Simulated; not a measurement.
All-electron atom: the strontium ion Sr2+ in [Kr].

Calculated with a radial shooting solver on a logarithmic mesh with Libxc functionals: non-relativistic Kohn-Sham, PBE, spin-polarised, spherical densities, point nucleus; relativity is left out, which matters for an element this heavy.

Energy parts (eV):
part                       energy
total                  -85235.238
kinetic                 85190.897
electron-nucleus      -202737.447
Hartree                 35114.340
exchange-correlation    -2803.028

Orbitals (lengths in bohr, moments of r in powers of bohr):
| orbital | occ. | eigenvalue (eV) | <1/r> | <r^2> |
|---|---|---|---|---|
| 1s | 2 | -15625.98 | 37.49 | 0.002162 |
| 2s | 2 | -2097.983 | 8.375 | 0.03686 |
| 2p | 6 | -1912.632 | 8.361 | 0.02829 |
| 3s | 2 | -335.2035 | 2.828 | 0.2906 |
| 3p | 6 | -267.3710 | 2.726 | 0.2955 |
| 3d | 10 | -144.6311 | 2.512 | 0.3004 |
| 4s | 2 | -53.2252 | 0.9696 | 2.156 |
| 4p | 6 | -36.4525 | 0.8499 | 2.777 |
| 4d | 0 | -13.5579 | 0.5448 | 6.798 |
| 5s | 0 | -13.3652 | 0.3633 | 14.10 |

The highest occupied level is 4p at -36.453 eV. Summed over all electrons, <r^2> = 26.58 bohr^2, which gives a Langevin (diamagnetic) susceptibility term of -21.1 x 10^-6 cm^3/mol. For comparison, the ionisation energy in NIST's Atomic Spectra Database is 42.884 eV (measured). In exact Kohn-Sham theory the highest level is minus the ionisation energy, but local and semilocal functionals leave it too shallow, through self-interaction and a potential that decays too fast; potentials with the right tail come closer. The density falls to 0.001 e/bohr^3 at r = 3.35 bohr.

Cost: the calculation behind this took 0.16 s of wall time on one thread of AMD EPYC 7R43. The host was shared with other jobs, which can slow a run.
